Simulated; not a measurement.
Reaction (formal exchange of groups at a Zn–Te bond): `[CH3][Zn][TeH]` + `[SiH3]Cl` → `[CH3][Zn][SiH2]Cl` + H₂Te

Calculated with an electronic-structure code (gas phase, PBE0-D4/def2-TZVP geometries, no zero-point term in ΔE). CBS: MP2 limit from def2 TZ/QZ plus the TZ coupled-cluster correction, frozen cores. This one scheme is used for every species. DFT in def2-TZVPP. Elements past krypton have def2 core potentials. For Te outer-core shells are correlated without core-valence functions, which leaves a few kJ/mol of doubt a bond. Scalar relativity is left out up to krypton. Each species was taken in one conformer, which may not be the lowest.

```json
{"level": "BHLYP-D4", "ΔE (kcal/mol)": "26.8", "difference from CCSD(T)/CBS": "0.1"}
{"level": "PBE0", "ΔE (kcal/mol)": "24.0", "difference from CCSD(T)/CBS": "-2.7"}
{"level": "r2SCANh", "ΔE (kcal/mol)": "25.1", "difference from CCSD(T)/CBS": "-1.6"}
{"level": "LC-ωPBE", "ΔE (kcal/mol)": "23.8", "difference from CCSD(T)/CBS": "-2.9"}
{"level": "MP2/def2-SVP", "ΔE (kcal/mol)": "27.8", "difference from CCSD(T)/CBS": "1.1"}
{"level": "HF/def2-TZVPP", "ΔE (kcal/mol)": "30.2", "difference from CCSD(T)/CBS": "3.5"}
{"level": "CCSD(T)/def2-TZVPP", "ΔE (kcal/mol)": "24.8", "difference from CCSD(T)/CBS": "-1.9"}
{"level": "MP2/def2-QZVPP", "ΔE (kcal/mol)": "28.6", "difference from CCSD(T)/CBS": "1.9"}
{"level": "HF/CBS(def2)", "ΔE (kcal/mol)": "30.5", "difference from CCSD(T)/CBS": "3.8"}
{"level": "CCSD/CBS(def2)", "ΔE (kcal/mol)": "27.1", "difference from CCSD(T)/CBS": "0.4"}
{"level": "CCSD(T)/CBS", "ΔE (kcal/mol)": "26.7", "difference from CCSD(T)/CBS": "0"}
```

Largest T1 diagnostic among the species: 0.013.

From BLYP to BHLYP (50 % exact exchange), in def2-TZVPP and without D4, ΔE moves by +3.9 kcal/mol. Leaving LDA and LC-ωPBE aside and taking each functional with its dispersion term where it has one, the values, not all of them listed here, spread over 5.1 kcal/mol, from revPBE-D4 to BHLYP-D4. In def2-TZVPP, CCSD(T) changes the Hartree–Fock value by −5.4 kcal/mol (the triples alone add −0.4 kcal/mol) and MP2 by −2.7 kcal/mol.

Wall-clock times of runs on species here (3 to 9 atoms): CCSD(T)/def2-SVP single point (2 runs), 0.25 to 0.91 s each on 2 threads; PBE-D4/def2-TZVPP single point (4 runs), 0.3 to 3.1 s each on 2 to 4 threads; BHLYP-D4/def2-TZVPP single point (4 runs), 0.3 to 3.9 s each on 2 to 4 threads; CCSD(T)/def2-TZVPP single point (2 runs), 0.75 to 2.6 s each on 2 threads; PBE0-D4/def2-TZVP relaxation (4 runs), 1.4 to 26 s each on 2 to 4 threads; PBE0-D4/def2-TZVP vibrational analysis (4 runs), 1.5 s to 2.1 min each on 2 to 4 threads. They ran on Arm Neoverse V2 or virtual AMD Turin (where recorded). Some hosts were shared, so the times are rough. The program was a development build.
